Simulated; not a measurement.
Cu(THT)(vinyl) (C6H11CuS). Total charge 0; singlet. Geometry PBE-D4/def2-SVP, basis def2-TZVP.

```csv
run,HOMO (eV),LUMO (eV)
A,-4.61,-1.43
B,-5.27,-0.86
C,-5.68,-0.48
D,-4.67,-1.22
```

HSE06 is defined as in plane-wave codes, on full-range PBE exchange.

**Question.** The runs used HSE06, PBE, PBE0, r2SCAN. Estimate which is which.

**Answer.** A PBE (0 % exact exchange); B HSE06 (range-separated); C PBE0 (25 % exact exchange); D r2SCAN (0 % exact exchange). Exact exchange lowers occupied and raises empty levels; among semilocal functionals meta-GGAs tend to open the gap a little, and such runs are hard to tell apart. The gap grows from 3.18 eV (PBE) to 5.20 eV (PBE0).

Run times: 4 timed runs behind this (inputs of 19 atoms) needed 3.9 to 15 s of wall time each, on 4 threads of Intel Xeon Platinum 8581C. The hosts were shared, and the program was a development build.
